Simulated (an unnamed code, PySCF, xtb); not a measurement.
Energy difference R1 → P1 + P2 + P3, each structure at its B3LYP-D3(BJ)/def2-SVP stationary point, reached from a drawn start (curvature not checked).
R1, H9NO5Si (SMILES N[Si](O)(O)O.O.O) (charge 0, multiplicity 1):
```xyz
16

N      0.753     0.365    -1.520
Si    -0.734     0.748    -0.665
O     -0.333     1.747     0.583
O     -1.748     1.472    -1.749
O     -1.422    -0.650    -0.105
H      0.628    -0.045    -2.446
H      1.376     1.167    -1.613
H     -0.103     1.236     1.384
H     -2.654     1.607    -1.444
H     -1.166    -0.815     0.823
O      0.132    -0.468     2.168
H      0.283    -0.745     3.080
H      0.832    -0.909     1.607
O      1.635    -1.569     0.294
H      1.031    -2.270     0.006
H      1.490    -0.871    -0.403
```
P1, H4O4Si (SMILES O[Si](O)(O)O) (charge 0, multiplicity 1):
```xyz
9

O      0.7111     1.2092    -0.8728
Si     0.0000     0.0000     0.0000
O     -1.0486     0.7366     1.0429
O     -0.6751    -1.0304    -1.1010
O      1.0125    -0.9154     0.9309
H      0.8517     2.0362    -0.3969
H     -1.2850     0.2231     1.8243
H     -1.0165    -0.6154    -1.9019
H      1.4497    -1.6439     0.4744
```
P2, NH3 (SMILES N) (charge 0, multiplicity 1, Z-matrix in Å and degrees):
```
N
H 1 1.0226
H 1 1.0226 2 105.12
H 1 1.0226 2 105.12 3 -110.67
```
P3: H2O (SMILES O), charge 0, multiplicity 1.

P less R. No zero-point or thermal terms. One arrangement of each flexible species, with no search for the lowest. No counterpoise correction.

Cores are frozen in the correlated methods.

Codes used: unnamed code; PySCF for the D3/D4 terms; xtb for the GFN methods. No computed number here is a measurement.

```
level                     reaction energy (kJ/mol)
------------------------  ------------------------
GFN2-xTB                                      13.2
HF/aug-cc-pV(D+d)Z                           -13.9
HF/aug-cc-pV(T+d)Z                           -29.9
B3LYP/def2-TZVPPD                             14.1
B3LYP-D3(BJ)/def2-TZVPPD                      39.3
PBE0-D3(BJ)/def2-TZVPPD                       44.9
wB97X-V/def2-TZVPPD                           33.5
SCS-MP2/aug-cc-pV(T+d)Z                          ?
CCSD/aug-cc-pV(D+d)Z                             ?
```

Question: Some entries are withheld; supply them.

Answer: 
- SCS-MP2/aug-cc-pV(T+d)Z, reaction energy (kJ/mol): 22.9
- CCSD/aug-cc-pV(D+d)Z, reaction energy (kJ/mol): 36.7
